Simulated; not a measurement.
`[SeH]C1=NC1` + `FC1C[SiH2]1` → `FC1([SeH])C[SiH2]1` + `C1=NC1`  (formal exchange of groups at the Se–C bond)

Isolated molecules relaxed with PBE0-D4/def2-TZVP; ΔE leaves out vibrations. CCSD(T)/CBS adds triple-zeta CCSD(T) − MP2 to the extrapolated MP2 energy (def2 sets, frozen cores). DFT in def2-TZVPP. B3LYP here is the variant with VWN-RPA as its local correlation; programs differ in this. HSE06 is defined as in plane-wave codes. For Se outer-core shells are correlated without core-valence functions, which leaves a few kJ/mol of doubt a bond. Scalar relativity is left out up to krypton. One conformer a species, not always the lowest.

```tsv
level	ΔE (kJ/mol)	difference from CCSD(T)/CBS
PBE-D4	19.3	11.3
revPBE-D4	19.1	11.1
BLYP-D4	18.8	10.8
r2SCAN-D4	19.2	11.2
B97M-V	19.0	11.0
PBE0-D4	17.5	9.5
B3LYP-D4	17.5	9.5
r2SCANh-D4	18.4	10.4
r2SCAN0-D4	17.4	9.4
HSE06-D4	17.7	9.7
BHLYP-D4	14.5	6.5
CAM-B3LYP-D4	15.8	7.8
ωB97X-V	12.5	4.5
ωB97M-V	10.6	2.6
B2PLYP	18.1	10.1
PBE-QIDH	15.5	7.5
revPBE	24.9	16.9
BLYP	24.9	16.9
r2SCAN	19.8	11.8
PBE0	20.1	12.1
B3LYP	22.5	14.5
r2SCAN0	18.2	10.2
HSE06	20.3	12.3
BHLYP	19.7	11.7
CAM-B3LYP	18.6	10.6
RPA@PBE/def2-TZVPP	11.8	3.8
HF/def2-SVP	18.0	10.0
MP2/def2-SVP	13.2	5.2
CCSD/def2-SVP	12.4	4.4
CCSD(T)/def2-SVP	12.3	4.3
MP2/def2-TZVPP	12.7	4.7
SCS-MP2/def2-TZVPP	13.4	5.4
CCSD/def2-TZVPP	12.4	4.4
CCSD(T)/def2-TZVPP	12.0	4.0
HF/def2-QZVPP	17.9	9.9
MP2/def2-QZVPP	10.4	2.4
SCS-MP2/def2-QZVPP	11.3	3.3
HF/CBS(def2)	17.9	9.9
MP2/CBS(def2)	8.7	0.7
CCSD/CBS(def2)	8.4	0.4
CCSD(T)/CBS	8.0	0
```

Largest T1 diagnostic among the species: 0.012.

Leaving LDA and LC-ωPBE aside and taking each functional with its dispersion term where it has one, the values spread over 8.7 kJ/mol, from ωB97M-V to PBE-D4. LDA lies −4.5 kJ/mol from PBE without D4. In def2-TZVPP, CCSD(T) changes the Hartree–Fock value by −6.0 kJ/mol (the triples alone add −0.4 kJ/mol) and MP2 changes it by −5.3 kJ/mol.

CCSD(T)/CBS has its own doubt, a few kJ/mol and more with outer-core shells, so smaller differences from it don't rank the levels.

Wall-clock times of runs on species here (6 to 10 atoms): revPBE-D4/def2-TZVPP single point (4 runs), 0.9 to 2.6 s each; BHLYP-D4/def2-TZVPP single point (4 runs), 1.1 to 4.5 s each; CCSD(T)/def2-SVP single point (4 runs), 0.65 to 10 s each; r2SCAN-D4/def2-TZVPP single point (4 runs), 2.2 to 7 s each; wB97M-V/def2-TZVPP single point (4 runs), 4.4 to 15 s each; PBE0-D4/def2-TZVP vibrational analysis (4 runs), 30 s to 3.4 min each. They ran on 2 to 4 threads of Arm Neoverse V1 (where recorded). Some hosts were shared, so the times are rough. The program was a development build.
